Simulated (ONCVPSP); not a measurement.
**Plane-wave convergence, ONCV potential for calcium**

ONCVPSP 4.0.1 input, shortened (lines: element, Z, core and valence counts, functional; n l f; lmax; l rc ep ncon nbas qcut; lloc lpopt rc5 dvloc0; l nproj debl; icmod fcfact rcfact), LDA (Perdew-Zunger), scalar-relativistic:

```
  Ca 20.00    3    3        3      upf
    1    0    2.00
    2    0    2.00
    2    1    6.00
    3    0    2.00
    3    1    6.00
    4    0    1.50
    2
    0    2.25    0.00    4    9    6.90
    1    1.80    0.00    4    8    8.10
    2    1.90    0.20    4    8    4.90
    4    3    1.15    1.00
    0    2    3.80
    1    1    3.90
    2    2    3.30
    3    2.75    1.35
```

In the d channel the program set the typed energies aside and used -0.191, 3.109 Ha.

Problem. For each optimised wave give the share of its norm inside rc, the residual kinetic energy above qcut (Ha) and the cutoffs (Ha) for errors of 10, 1, 0.1 and 0.01 mHa per electron.

Solution.

```json
{"wave": "3s", "norm inside rc": "0.979", "residual KE": "1.8e-09", "10 mHa": "4.0", "1 mHa": "9.0", "0.1 mHa": "13.6", "0.01 mHa": "16.5"}
{"wave": "4s", "norm inside rc": "0.101", "residual KE": "6.6e-09", "10 mHa": "3.2", "1 mHa": "7.5", "0.1 mHa": "13.4", "0.01 mHa": "16.8"}
{"wave": "3p", "norm inside rc": "0.853", "residual KE": "4.3e-09", "10 mHa": "11.3", "1 mHa": "15.4", "0.1 mHa": "19.3", "0.01 mHa": "22.6"}
{"wave": "d projector 1", "norm inside rc": "0.528", "residual KE": "1.7e-02", "10 mHa": "14.2", "1 mHa": "58.1", "0.1 mHa": "68.7", "0.01 mHa": "94.8"}
{"wave": "d projector 2", "norm inside rc": "0.143", "residual KE": "1.8e-01", "10 mHa": "35.5", "1 mHa": "79.9", "0.1 mHa": "89.8", "0.01 mHa": "117.0"}
```

The occupied waves need 15 Ha and 19 Ha for 1 and 0.1 mHa. The cutoffs count occupied waves only; projector 2 of the d channel, the hardest unoccupied one, needs 80 Ha at the loose tolerance.

The ONCVPSP run behind this took 3.8 s on one thread (processor not recorded).
